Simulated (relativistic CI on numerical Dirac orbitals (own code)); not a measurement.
The 29-electron sequence from Ac⁶⁰⁺ to Lr⁷⁴⁺

Computed by Dirac-Coulomb-Breit CI, separate exchange-only KLI orbitals for each configuration, QED by a radiative potential, unscaled Slater integrals (own radial code, finite nucleus).

CI space (outside the closed core [Ar] 3d10): 4s, 4p, 4d, 4f, 5s, 5p, 5d. Levels of other configurations are missing.

Energies above each ion's lowest level, in eV. Levels are followed by their leading LS label, which can pass from one level to another where the coupling changes.

```csv
Ion,4s 2S_1/2,4p 2P°_1/2,4p 2P°_3/2,4d 2D_3/2,4d 2D_5/2
Ac⁶⁰⁺,0,137.69,407.8,609.26,665.27
Th⁶¹⁺,0,140.56,427.4,632.35,691.63
Pa⁶²⁺,0,143.56,448.03,656.48,719.17
Cm⁶⁷⁺,?,?,?,?,?
Bk⁶⁸⁺,0,161.87,593.05,822.86,909.26
Cf⁶⁹⁺,0,164.99,621.28,854.71,945.65
Es⁷⁰⁺,0,168.16,650.85,887.91,983.57
Fm⁷¹⁺,0,171.31,681.75,922.46,1023
Md⁷²⁺,0,174.5,714.14,958.51,1064.2
No⁷³⁺,0,177.7,748.04,996.09,1107.1
Lr⁷⁴⁺,0,180.82,783.43,1035.2,1151.6
```

(1) Fill in the row of Cm⁶⁷⁺.

The lowest level keeps the configuration 4s and J = 1/2 throughout.

Between Z = 100 and 103 the energy of 4p 2P°_1/2 follows a local power law Z^1.8. For orientation: electrostatic splittings inside a shell grow about linearly with the screened charge, excitations that change n as its square, and fine structure as its fourth power; written in Z itself the exponents are larger, since the screened charge grows faster in proportion.

Answers

(1) 4s 2S_1/2 0, 4p 2P°_1/2 158.73, 4p 2P°_3/2 566.04, 4d 2D_3/2 792.26, 4d 2D_5/2 874.29 (eV).

Run times: 11 timed runs behind this needed 0.15 to 0.17 s of wall time each (median 0.15 s), on one thread (processor not recorded).
